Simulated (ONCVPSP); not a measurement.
Pseudopotential generation for Sn (Z = 50): ONCV, LDA (Perdew-Wang 92), scalar-relativistic.

tin (Sn), optimised norm-conserving Vanderbilt (ONCV), made with ONCVPSP 4.0.1 (LDA (Perdew-Wang 92), scalar-relativistic). Core [Kr], reference 4d10 5s2 5p2. Waves: 5s: rc 1.75 bohr, ncon 4, nbas 9, qcut 3.5 1/bohr, 2 projectors, debl 0.9 Ha; 5p: rc 1.90 bohr, ncon 3, nbas 6, qcut 4.2 1/bohr, 2 projectors, debl 3.8 Ha; 4d: rc 1.40 bohr, ncon 3, nbas 7, qcut 10.9 1/bohr, 2 projectors, debl 3.3 Ha. Local part: polynomial inside 1.15 bohr (lpopt 5, dvloc0 1 Ha). Core correction: Teter function, fcfact 4, rcfact 1.75.

All-electron outer shells of the reference configuration (LDA (PZ), scalar-relativistic, ld1.x):

```tsv
shell	level (eV)	outermost node (bohr)	outermost maximum (bohr)
4s	-133.65	0.40	0.74
4p	-89.56	0.41	0.79
4d	-25.90	0.39	0.88
5s	-10.81	0.98	2.01
5p	-3.87	1.09	2.55
```

Does the generator finish with these settings?

Yes, a potential is produced and its reference levels are reproduced.

Estimate the cutoffs (Ha) at which the residual kinetic energy of the hardest occupied pseudo-wave falls to 1 and 0.1 mHa per electron.

41 Ha and 47 Ha.

Does the potential have ghost states?

Ghosts flagged at negative energy: s at -89.1 eV; GHOST(+) flagged for p at 57.1 eV. A true bound ghost makes a file unfit for plane-wave use.

Which valence shell sets the plane-wave cutoff?

4d: 41 Ha for 1 mHa per electron, against 6 Ha for 5s.

Tests: 4d10 5s2 5p1; 4d10 5s2 5p0; 4d10 5s1 5p0; 4d10 5s1 5p3. Which has the largest error in its energy relative to the reference configuration, and how large is it?

4d10 5s1 5p0, with -64 meV (all-electron minus pseudo) on +52.80 eV.

The ONCVPSP run behind this took 4.5 s (wall time) on one thread (processor not recorded).
